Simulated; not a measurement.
Species: the americium ion Am56+. Configuration: [Kr] 4d3 (the NIST ground configuration). Method: Dirac Kohn-Sham, LDA (Slater exchange, Perdew-Wang correlation), spin-unpolarised, spherical densities, finite nucleus; open shells fill j = l - 1/2 first; Fermi nuclear charge, rms radius 5.9048 fm; computed with a radial shooting solver on a logarithmic mesh with Libxc functionals.

Unscreened Slater integrals over Kohn-Sham orbitals (hartree). Large and small components are both included. Empty in this configuration: 4d5/2.

\begin{tabular}{lr}
integral & value \\ \hline
F0(4d3/2,4d3/2) & 3.1161 \\
F2(4d3/2,4d3/2) & 1.5695 \\
F0(4d3/2,4p3/2) & 3.0346 \\
F2(4d3/2,4p3/2) & 1.5266 \\
G1(4d3/2,4p3/2) & 1.8237 \\
G3(4d3/2,4p3/2) & 1.1830 \\
F0(4d3/2,4p1/2) & 3.1829 \\
G1(4d3/2,4p1/2) & 2.0288 \\
F0(4d3/2,4s1/2) & 3.1524 \\
G2(4d3/2,4s1/2) & 1.5441 \\
F0(4d3/2,4d5/2) & 3.0765 \\
F2(4d3/2,4d5/2) & 1.5516 \\
G2(4d3/2,4d5/2) & 1.5360 \\
G4(4d3/2,4d5/2) & 1.0482 \\
F0(4p3/2,4p3/2) & 2.9724 \\
F2(4p3/2,4p3/2) & 1.5299 \\
F0(4p3/2,4p1/2) & 3.1040 \\
G2(4p3/2,4p1/2) & 1.4952 \\
F0(4p3/2,4s1/2) & 3.0772 \\
G1(4p3/2,4s1/2) & 2.0041 \\
F0(4p3/2,4d5/2) & 2.9994 \\
F2(4p3/2,4d5/2) & 1.5181 \\
G1(4p3/2,4d5/2) & 1.8510 \\
G3(4p3/2,4d5/2) & 1.1953 \\
F0(4p1/2,4p1/2) & 3.2668 \\
F0(4p1/2,4s1/2) & 3.2317 \\
G1(4p1/2,4s1/2) & 2.1261 \\
F0(4p1/2,4d5/2) & 3.1401 \\
G3(4p1/2,4d5/2) & 1.2581 \\
F0(4s1/2,4s1/2) & 3.2013 \\
F0(4s1/2,4d5/2) & 3.1116 \\
G2(4s1/2,4d5/2) & 1.5313 \\
F0(4d5/2,4d5/2) & 3.0391 \\
F2(4d5/2,4d5/2) & 1.5377 \\
F4(4d5/2,4d5/2) & 1.0487 \\
\end{tabular}

The calculation behind this needed 4.2 s of wall time on one thread (processor not recorded).
